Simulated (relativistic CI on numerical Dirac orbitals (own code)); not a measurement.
Radial Dirac CI calculation of W III.

Command:

```sh
python run_levels.py task.json out
```

Input:

```
atom W  Z=74  charge=2  electrons=72
nucleus A=184  rms_radius_fm=5.3658
hamiltonian dirac-coulomb  breit=on  qed=on  c_scale=1
orbitals kli  potential=per-configuration
slater_scale 1
correlation none
mixing on
grid step=0.0125 r_max=60.55
scf mixing=0.4 start=green max_iterations=150 tolerance=2e-08 node_fill=0.05
configurations
  [Xe] 4f14 5d4
  [Xe] 4f14 5d3 6s
end
```

Output:

```
SCF 1: [Xe] 4f14 5d4
 iter      energy (Ha)   residual   last orbital (Ha)
    1    -16111.586710   3.60e+00     -2.58090
    2    -16153.258260   7.28e-01     -1.20413
    3    -16154.960673   2.56e-01     -0.91802
    4    -16155.256068   1.97e-01     -0.91987
    5    -16155.298040   6.72e-02     -0.87403
    6    -16155.316072   1.62e-02     -0.89993
    7    -16155.316480   1.25e-02     -0.89614
    8    -16155.314627   2.76e-03     -0.89215
    9    -16155.314764   1.93e-03     -0.89228
   10    -16155.315058   2.76e-05     -0.89266
   11    -16155.315060   1.08e-05     -0.89266
   12    -16155.315062   7.50e-08     -0.89267
   13    -16155.315061   2.44e-08     -0.89267
   14    -16155.315061   9.64e-09     -0.89267
SCF 2: [Xe] 4f14 5d3 6s
 iter      energy (Ha)   residual   last orbital (Ha)
    1    -16113.290420   3.56e+00     -1.49160
    2    -16153.242293   7.35e-01     -0.98841
    3    -16154.927958   2.54e-01     -0.86337
    4    -16155.218069   1.89e-01     -0.86004
    5    -16155.252875   6.39e-02     -0.83809
    6    -16155.266455   1.56e-02     -0.84373
    7    -16155.271390   9.94e-03     -0.84546
    8    -16155.269953   3.99e-04     -0.84398
    9    -16155.269904   7.14e-04     -0.84389
   10    -16155.270030   1.53e-05     -0.84393
   11    -16155.270028   6.53e-06     -0.84392
   12    -16155.270029   1.97e-07     -0.84392
   13    -16155.270029   9.33e-09     -0.84392
orbital energies (Ha): 4d5/2 -9.3884  4f5/2 -2.0717  4f7/2 -1.9899  5s -3.6544  5p1/2 -2.6042  5p3/2 -2.2474  5d3/2 -0.9228  5d5/2 -0.8927
configuration averages (Ha): Dirac-Coulomb, Breit, QED
  5d4                         -16155.315061   17.178546   11.670026
  5d3 6s                      -16155.270029   17.179337   11.671070
levels: no., configuration, term, J, E (cm-1), weight
   1 5d4                    5D   0                0.0  0.81
   2 5d4                    5D   1             1366.1  0.91
   3 5d4                    5D   2             3053.0  0.96
   4 5d4                    5D   3             4725.3  0.96
   5 5d4                    5D   4             6325.0  0.90
   6 5d3 6s                 5F   1            10270.7  0.93
   7 5d4                    3P   0            10327.7  0.63
   8 5d3 6s                 5F   2            11615.7  0.94
   9 5d4                    3P   1            13070.9  0.69
  10 5d3 6s                 5F   3            13627.7  0.96
  11 5d4                    3H   4            14975.5  0.51
  12 5d4                    3F   2            15147.6  0.64
  13 5d4                    3F   3            15950.5  0.47
  14 5d3 6s                 5F   4            15973.6  0.89
lowest total energy -16126.589162 Ha
end: converged
```

Against the reference input this run has: end of the grid at 60.55 bohr. The reference run ends at -16126.589162 Ha with Breit and QED terms. The change (end of the grid at 60.55 bohr) leaves the energy and the levels as they were.

With so few configurations and no correlation, terms lie too far apart (by 10 to 50 % or more near neutrality), their order can be wrong, and levels of other configurations are missing. Terms and fine structure of an open d or f shell near neutrality can be off by tens of per cent either way.
